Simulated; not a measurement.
Values are calculated unless marked as measured or tabulated.
Species: Np XLIV. Configuration: [Kr] 4d10 4f4 (the NIST ground configuration). Level of theory: Dirac Kohn-Sham, PBEsol, spin-unpolarised, spherical densities, finite nucleus; open shells are shared between the two j in proportion to 2j + 1; Fermi nuclear charge, rms radius 5.7436 fm (a radial shooting solver on a logarithmic mesh with Libxc functionals).

Spin-orbit splittings of the eigenvalues, e(l+1/2) - e(l-1/2), with zeta = 2 splitting/(2l+1) and mean radii in bohr:

| shell | occ. | splitting (eV) | zeta (eV) | <r> j=l-1/2 | <r> j=l+1/2 |
|---|---|---|---|---|---|
| 2p | 6 | 4038 | 2692 | 0.04494 | 0.05530 |
| 3p | 6 | 943.4 | 628.9 | 0.1353 | 0.1535 |
| 3d | 10 | 190.8 | 76.30 | 0.1322 | 0.1376 |
| 4p | 6 | 281.6 | 187.8 | 0.2969 | 0.3269 |
| 4d | 10 | 55.29 | 22.12 | 0.3166 | 0.3248 |
| 4f | 4 | 16.41 | 4.687 | 0.2981 | 0.3017 |

The run behind this needed 0.15 s of wall time on one thread (processor not recorded).
